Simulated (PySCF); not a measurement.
## r²SCAN beside CCSD(T) along the halogens: bonds to F

r²SCAN and CCSD(T) in PySCF with def2-SVP on every atom (core potentials on I, At), for the lowest determinant that a PBE0 search found; no spin–orbit coupling.

| molecule | state (unpaired electrons) | r²SCAN Re (Å) | r²SCAN ωe (cm⁻¹) | r²SCAN De (eV) | CCSD(T) Re (Å) | CCSD(T) ωe (cm⁻¹) | CCSD(T) De (eV) |
| --- | --- | --- | --- | --- | --- | --- | --- |
| F2 | singlet (closed shell) | 1.400 | 1025 | 1.73 | 1.435 | 834 | 1.27 |
| BrF | singlet (closed shell) | 1.786 | 662 | 2.58 | ? | ? | ? |
| IF | singlet (closed shell) | 1.953 | 611 | 2.68 | 1.961 | 598 | 2.25 |
| AtF | singlet (closed shell) | 2.048 | 574 | 2.65 | 2.058 | 557 | 2.18 |

(1) Estimate the CCSD(T) values of BrF by adding the mean shift from r²SCAN to CCSD(T) of the other rows, and compare with the calculation.

(2) What are the mean differences of r²SCAN from CCSD(T) over the whole series?

In a basis of this size CCSD(T) is itself not converged; it tends to give bonds that are too long and too weak.

Correlated steps freeze the inner cores (2 to 10 orbitals); shallow outer-core shells are correlated. Correlated levels converge slowly with the basis: in double zeta they bind strong bonds too weakly, by up to about 1 eV, and carry superposition errors of some tenths. Spin–orbit coupling is left out, which matters for elements this heavy, above all for dissociation energies. Where the molecule has an RHF reference, its open-shell atoms are computed with UHF.

## Answers

(1) The mean shifts are +1.8 pm, -74 cm⁻¹ and -0.45 eV, which give 1.804 Å, 588 cm⁻¹ and 2.13 eV. CCSD(T)/def2-SVP gives Re = 1.801 Å, ωe = 629 cm⁻¹, De = 2.09 eV.

(2) Re -1.7 pm, ωe +64 cm⁻¹, De +0.46 eV.
